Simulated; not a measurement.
`N[SiH]1BO1` + `C=C([SiH3])[SiH3]` → `[SiH3][SiH]1BO1` + `C=C(N)[SiH3]`  (redistribution)

Gas-phase electronic energies from the program, PBE0-D4/def2-TZVP geometries. CCSD(T)/CBS is the MP2 limit (def2-TZVPP, def2-QZVPP) plus CCSD(T) − MP2 in def2-TZVPP, frozen cores. DFT in def2-TZVPP. One conformer a species, not always the lowest.

| level | ΔE (kcal/mol) |
| --- | --- |
| PBE-D4 | 19.9 |
| PBE | 19.5 |
| r2SCAN | 23.7 |
| PBE0 | 22.2 |
| HF/def2-TZVPP | 30.7 |
| SCS-MP2/def2-TZVPP | 30.2 |
| MP2/def2-QZVPP | 30.6 |
| MP2/CBS(def2) | 30.7 |

What does CCSD(T)/CBS give? (Best estimate.)

The calculation gave: +28.3 kcal/mol. The listed levels differ from it by -8.4, -8.8, -4.6, -6.1, 2.4, 1.9, 2.3, 2.4 kcal/mol.

Largest T1 diagnostic among the species: 0.017.

From PBE to PBE0 (25 % exact exchange), in def2-TZVPP and without D4, ΔE moves by +2.7 kcal/mol. The D4 term adds +0.8 kcal/mol with B3LYP and +0.4 kcal/mol with PBE0; it sums over pairs of atoms, weighted by their polarisabilities, and B3LYP, whose exchange is more repulsive, gets the larger term.

B3LYP here is the variant with VWN-RPA as its local correlation; programs differ in this.

CCSD(T)/CBS has its own doubt, a few kJ/mol and more with outer-core shells, so smaller differences from it don't rank the levels.

Wall times of runs on species here (8 to 12 atoms): PBE-D4/def2-TZVPP single point (4 runs), 2 to 3 s each on 2 to 4 threads; PBE0-D4/def2-TZVP vibrational analysis (3 runs), 73 s to 2.5 min each on 2 threads. They ran on AMD EPYC 7B13 or Arm Neoverse V2. The hosts were shared with other jobs. The program was a development build.
